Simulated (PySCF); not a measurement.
Calculation: PBE-D3(BJ)/def2-TZVP // B3LYP-D3(BJ)/def2-TZVP in PySCF 2.14.0. All species are isolated molecules in the gas phase. One relaxed conformer stands for a flexible species; it need not be the lowest. 

Reference species (SMILES): `N(C#N)C` (neutral, multiplicity 1).

| Item | Result |
|---|---|
| HOMO | -6.15 eV |
| HOMO–LUMO gap | 5.58 eV |
| LUMO | -0.57 eV |

Changed species: `[H]/N=C\N=C` (C–N–C–N torsion 68°).

### Question
Give the shifts of the HOMO, HOMO–LUMO gap and LUMO.

### Answer
the HOMO rises by 0.06 eV, to -6.09 eV; the HOMO–LUMO gap falls by 1.90 eV, to 3.68 eV; the LUMO drops by 1.84 eV, to -2.41 eV.
